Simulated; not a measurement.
The mendelevium ion Md2+, 99 electrons, occupied as [Rn] 5f12.5 7p0.5 (fractional occupations, a model configuration). Method: scalar-relativistic Kohn-Sham, BLYP, spin-polarised, spherical densities, point nucleus; open shells are filled with parallel spins first (spin-orbit coupling, left out, can overturn this in heavy ions); computed with a radial shooting solver on a logarithmic mesh with Libxc functionals.

X-ray form factor f0, the Fourier transform of the density (f0(0) = 99):

sin(theta)/lambda (1/angstrom)  f0 (electrons)
0.05                                    97.944
0.1                                     95.127
0.15                                    91.182
0.2                                     86.598
0.25                                    81.753
0.3                                     76.958
0.4                                     68.261
0.5                                     61.088
0.6                                     55.228
0.8                                     46.223
1                                       39.601
1.25                                    33.342
1.5                                     28.326
2                                       20.626

Timing: the run behind this took 0.4 s (wall time) on one thread of Arm Neoverse V2. The host was shared with other jobs, which can slow a run.
